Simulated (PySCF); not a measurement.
**Finite-field polarisability of Po (polonium, neutral)**

[Xe] 4f14 5d10 6s2 6p4, high-spin 3P determinant. Calculation: PySCF 2.14, in def2-QZVPPD with the def2 core potential (60 electrons); a scalar-relativistic core potential. Frozen: 5s2 5p6 5d10. Energy changes in a uniform field (μhartree):

```json
{"axis": "x", "F (au)": "0.0022", "HF": "-100.012", "MP2": "-101.359", "CCSD": "-101.228", "CCSD(T)": "-101.574"}
{"axis": "x", "F (au)": "0.0044", "HF": "-400.214", "MP2": "-405.611", "CCSD": "-405.091", "CCSD(T)": "-406.477"}
{"axis": "y", "F (au)": "0.002", "HF": "-103.225", "MP2": "-104.186", "CCSD": "-103.673", "CCSD(T)": "-104.247"}
{"axis": "y", "F (au)": "0.004", "HF": "-413.276", "MP2": "-417.128", "CCSD": "-415.065", "CCSD(T)": "-417.369"}
```

By symmetry the remaining axis equals x.

(1) Derive α along x at CCSD(T) from the two fields.

(2) And the mean polarisability at each level?

Spin-orbit coupling is strong in this species (close to jj coupling), so the high-spin LS determinant is a model state, not a physical level.

Results:

(1) With ΔE = −αF²/2 − γF⁴/24, α = −(16 ΔE(F) − ΔE(2F))/(6F²) = 41.97 bohr³.

(2) The components xx, yy, zz at CCSD(T) are 41.97, 52.11, 41.97, the third axis being equal by symmetry to one of the two computed. Means: HF 44.75, MP2 45.28, CCSD 45.16, CCSD(T) 45.35 bohr³. Reference: 44 ± 4 bohr³ (recommended; Schwerdtfeger and Nagle, table of static dipole polarizabilities (2023 update)).
